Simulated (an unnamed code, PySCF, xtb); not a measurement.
Constitutional and geometric isomers with formula C2H6OSi. Gas-phase values, no solvent. One relaxed conformer stands for each flexible species; it need not be the lowest. Strings in code marks are SMILES.

Quantity: electronic energy of isomers of C2H6OSi relative to `C[Si](C)=O`, in eV. The restricted reference of `C=[SiH]CO` and `CC(O)=[SiH2]` is unstable towards unrestricted orbitals.

Level 1: frozen-core MP2/cc-pVTZ // B3LYP-D3(BJ)/def2-TZVP (unnamed code)
Level 2: B3LYP/LANL2DZ // B3LYP-D3(BJ)/def2-TZVP (PySCF)
Level 3: BP86/6-31G* // B3LYP-D3(BJ)/def2-TZVP (PySCF)
Level 4: GFN2-xTB (xtb)

```tsv
species	level 1	level 2	level 3	level 4
`C=C(O)[SiH3]` (Si–C–O–H torsion 0°)	2.08	1.66	1.91	2.29
`C[C@@H]1O[SiH2]1`	1.60	1.81	1.37	1.31
`O=CC[SiH3]` (O–C–C–Si torsion 97°)	1.49	1.13	1.15	1.82
`CC(O)=[SiH2]` (Si–C–O–H torsion 17°)	2.94	2.18	2.42	3.14
`C=C[SiH2]O` (C–C–Si–O torsion -7°, C–Si–O–H torsion -69°)	0.398	0.401	0.65	1.02
`C=CO[SiH3]` (C–C–O–Si torsion 180°)	1.14	1.05	1.02	0.53
`O/C=C/[SiH3]` (H–O–C–C torsion 0°)	1.80	1.42	1.60	2.07
`C1C[SiH2]O1`	0.80	0.98	0.70	0.68
`C/C=[SiH]\O` (C–Si–O–H torsion 0°)	1.23	1.07	1.36	1.68
`C/C=[SiH]/O` (C–Si–O–H torsion 0°)	1.25	1.09	1.37	1.64
`C=[SiH]CO` (C–Si–C–O torsion -4°, Si–C–O–H torsion -49°)	2.91	2.22	2.77	3.53
`C=[Si](C)O` (C–Si–O–H torsion 0°)	0.64	0.410	0.91	1.87
```
